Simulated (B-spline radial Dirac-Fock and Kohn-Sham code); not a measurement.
# How the binding energies of Os⁷⁺ add up

System: osmium as Os⁷⁺, configuration [Xe] 4f14 5d1, inside a Watson sphere of charge -7 and radius 2.7 Å (a model of the Madelung potential; inside it an electron's potential energy is raised by 37.3 eV); nuclear rms radius 5.4126 fm (A = 192).

The run's input, task.json:

```json
{"items": [{
  "Z": 76,
  "q": 7,
  "cfg": [[1, 0, 2], [2, 0, 2], [2, 1, 6], [3, 0, 2], [3, 1, 6], [3, 2, 10], [4, 0, 2], [4, 1, 6], [4, 2, 10], [4, 3, 14], [5, 0, 2], [5, 1, 6], [5, 2, 1]],
  "A": 192,
  "rrms": 5.4126,
  "watson": [-7, 2.7],
  "do": ["binding"]
}]}
```

Run with: `python xray_run.py task.json out`

Calculated with an atomic code on a B-spline grid, using multi-electron Dirac-Fock with separately optimised hole states, Breit and Lamb-shift corrections added in first order. Electron correlation is not included. Energies are counted from the vacuum level.

All terms are in eV, carry their sign (relaxation lowers the binding energy) and add up to the binding energy; ⟨r⟩ is the mean radius of the orbital in the initial state.

```csv
subshell,−ε (Koopmans),relaxation,Gaunt,retardation,QED,binding energy,⟨r⟩ (bohr)
K,74414.6,-86.29,-275.77,25.35,-131.53,73946.4,0.018
L1,13152.0,-50.30,-30.45,2.17,-19.47,13054.0,0.074
L2,12567.3,-54.90,-52.34,5.55,-0.11,12465.5,0.061
L3,11033.2,-51.57,-35.69,7.66,-1.97,10951.6,0.070
M1,3172.4,-26.99,-5.50,0.35,-4.51,3135.7,0.193
M2,2912.3,-28.06,-9.73,0.90,-0.14,2875.3,0.183
M3,2572.7,-26.28,-6.31,1.44,-0.50,2541.1,0.198
M4,2143.0,-29.10,-4.19,0.38,0.35,2110.5,0.174
M5,2070.2,-28.46,-2.83,0.41,0.15,2039.5,0.178
N1,752.3,-9.45,-1.13,0.07,-1.09,740.7,0.432
N2,642.1,-9.32,-2.03,0.19,-0.01,630.9,0.436
N3,561.5,-8.21,-1.20,0.31,-0.10,552.3,0.468
N4,380.3,-7.98,-0.56,0.05,0.09,371.9,0.482
N5,365.2,-7.62,-0.28,0.05,0.05,?,0.493
N6,134.2,-6.91,0.14,-0.04,0.06,127.5,0.541
N7,131.2,-6.72,0.25,-0.04,0.05,124.8,0.548
O1,166.1,-1.14,-0.19,0.01,-0.21,164.5,0.994
O2,127.2,-1.03,-0.31,0.03,0.00,125.9,1.064
O3,113.1,-0.83,-0.17,0.05,-0.01,112.2,1.139
"O4,5",63.06,-0.40,-0.02,0.00,0.01,62.66,1.400
```

Question: Which binding energy belongs in the row of N5?

Answer: 357.4 eV, the sum of the terms in that row (to rounding).

For the deepest level, K (1s), the Breit terms make up -0.339 % of the binding energy, QED -0.178 % and orbital relaxation -0.117 %.
